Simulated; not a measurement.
`[NH2][Zn][CH2][TeH]` + `NN([SiH3])[SiH3]` → `[NH2][Zn][N]([SiH3])[SiH3]` + `NC[TeH]`  (redistribution)

Isolated molecules relaxed with PBE0-D4/def2-TZVP; ΔE leaves out vibrations. CBS: MP2 limit from def2 TZ/QZ plus the TZ coupled-cluster correction, frozen cores. DFT in def2-TZVPP. Elements past krypton have def2 core potentials. For Te outer-core shells are correlated without core-valence functions, which leaves a few kJ/mol of doubt a bond. Scalar relativity is left out up to krypton. Each species was taken in one conformer, which may not be the lowest.

| level | ΔE (kJ/mol) |
| --- | --- |
| revPBE-D4 | -136.9 |
| B97M-V | -146.6 |
| ωB97X-V | -142.0 |
| B2PLYP | -147.3 |
| PBE-QIDH | -150.9 |
| BLYP | -135.7 |
| r2SCANh | -148.4 |
| MP2/def2-QZVPP | -155.4 |

Task: What does CCSD(T)/CBS give? (Best estimate.)

Result: The calculation gave: -150.6 kJ/mol. The listed levels differ from it by 13.7, 4.0, 8.6, 3.3, -0.3, 14.9, 2.2, -4.8 kJ/mol.

Largest T1 diagnostic among the species: 0.015.

From BLYP to BHLYP (50 % exact exchange), in def2-TZVPP and without D4, ΔE moves by −13.0 kJ/mol. In def2-TZVPP, CCSD(T) changes the Hartree–Fock value by +7.4 kJ/mol (the triples alone add +1.1 kJ/mol) and MP2 changes it by +3.4 kJ/mol.

CCSD(T)/CBS has its own doubt, a few kJ/mol and more with outer-core shells, so smaller differences from it don't rank the levels.

Wall-clock times of runs on species here (8 to 13 atoms): revPBE-D4/def2-TZVPP single point (4 runs), 1.4 to 3.7 s each; wB97X-V/def2-TZVPP single point (4 runs), 4.2 to 15 s each; MP2/def2-QZVPP single point (2 runs), 16 s each; PBE0-D4/def2-TZVP vibrational analysis (4 runs), 92 s to 5.3 min each. They ran on 2 to 4 threads of various Arm Neoverse and Intel Xeon processors. The hosts were shared, and the program was a development build.
